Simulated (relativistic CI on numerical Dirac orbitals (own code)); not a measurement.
# Calculated levels, Fr39+

Computed by Dirac-Coulomb-Breit CI, orbitals from a KLI potential per configuration, model QED, unscaled Slater integrals (own radial code, finite nucleus).

CI space (outside the closed core [Ar] 3d10): 4s2.4p6.4d10.4f2, 4s2.4p6.4d9.4f3, 4s2.4p6.4d10.4f.5s, 4s2.4p5.4d10.4f3, 4s2.4p6.4d10.4f.5p, 4s2.4p6.4d10.5s2, 4s.4p6.4d10.4f3, 4s2.4p6.4d10.5s.5p, 4s2.4p6.4d10.4f.5d, 4s2.4p6.4d9.4f2.5s, 4s2.4p6.4d10.5p2, 4s2.4p6.4d10.5s.5d, 4s2.4p6.4d9.4f.5s2, 4s2.4p6.4d10.4f.5f, 4s2.4p6.4d9.4f2.5p, 4s2.4p6.4d10.5p.5d. Levels of other configurations are missing.

The lowest level is 4s2.4p6.4d10.4f2 3H_4, with 82 % of that term; Hund's rules for 4s2.4p6.4d10.4f2 give 3H with J = 4, in agreement.

```
No.     Configuration  Term  J  E (cm⁻¹)    %  Next component (%)  Lifetime (s)
  1  4s2.4p6.4d10.4f2    3H  4         0   82               16 1G              
  2  4s2.4p6.4d10.4f2    3F  2     31392   76               22 1D      9.83e+01
  3  4s2.4p6.4d10.4f2    3H  5     80269  100                          8.90e-05
  4  4s2.4p6.4d10.4f2    1G  4     97847   45               40 3F      2.46e-04
  5  4s2.4p6.4d10.4f2    3F  3     99592  100                          1.52e-04
  6  4s2.4p6.4d10.4f2    3P  0    117987   82               18 1S      1.79e-01
  7  4s2.4p6.4d10.4f2    3H  6    131059   66               34 1I      5.18e-04
  8  4s2.4p6.4d10.4f2    3P  2    145424   45               36 1D      1.23e-04
  9  4s2.4p6.4d10.4f2    3P  1    169112  100                          2.92e-04
 10  4s2.4p6.4d10.4f2    3F  4    185925   58               39 1G      6.53e-05
 11  4s2.4p6.4d10.4f2    1I  6    194470   66               34 3H      7.57e-05
 12  4s2.4p6.4d10.4f2    3P  2    238099   53               42 1D      5.91e-05
 13  4s2.4p6.4d10.4f2    1S  0    339136   82               18 3P      2.14e-05
 14      4d9.4f3(4I°)   5H°  4   2114682   33              19 3G°      1.49e-09
 15      4d9.4f3(4I°)   5H°  3   2115104   43              29 5G°      6.26e-09
 16      4d9.4f3(4I°)   5G°  2   2122889   81              17 3F°      3.16e-09
 17      4d9.4f3(4I°)   5I°  5   2135742   26              20 3H°      2.17e-09
 18      4d9.4f3(2D°)   3D°  2   2152493   25              22 5F°      1.48e-09
 19      4d9.4f3(4I°)   5K°  6   2156031   26              20 3I°      1.36e-08
 20      4d9.4f3(4I°)   3L°  7   2156501   36              26 5L°      1.73e-08
 21      4d9.4f3(4F°)   5D°  1   2162661   34              20 3P°      7.15e-10
 22      4d9.4f3(2D°)   3F°  4   2180561   22              19 3G°      1.49e-09
 23      4d9.4f3(4I°)   5H°  5   2184940   38              23 5G°      2.22e-09
 24      4d9.4f3(4F°)   5F°  3   2189868   28              20 5G°      2.40e-09
 25      4d9.4f3(4G°)   5D°  0   2192425   75              23 3P°      1.62e-09
 26      4d9.4f3(4I°)   5G°  4   2199047   32              14 3H°      4.74e-10
 27      4d9.4f3(4I°)   5H°  6   2201927   40              31 5I°      1.57e-09
 28      4d9.4f3(4I°)   5G°  3   2203153   40              19 3G°      2.38e-10
 29      4d9.4f3(2K°)   3H°  4   2205306   34              15 5G°      5.81e-10
 30      4d9.4f3(4S°)   5D°  3   2207732   28              18 3D°      2.52e-10
```

Energies count from the lowest computed level; ° marks odd parity; lifetimes are radiative, by E1, M1, E2, M2 decay to levels of this space only. Percentages are summed over parent terms; the parents shown are those of the largest component, closed shells are left out there.

The mean weight of the leading LS term, summed over parents, in these 30 levels is 53 %, and that of the leading jj configuration (from the same eigenvectors) 86 %, so jj coupling describes them better and the LS labels are nominal.

At this charge energies of transitions that change n are usually good to better than 1 %, and those within a shell (Δn = 0) to a few per cent. Terms inside the open d or f shell come out 10 to 20 % too wide with unscaled integrals.

LS names give the leading component of a level, which can be under half, so a name can repeat, a term be missing and a line seem to break the LS rules.

Cost: the calculation behind this took 1.8 s (wall time) on one thread (processor not recorded).
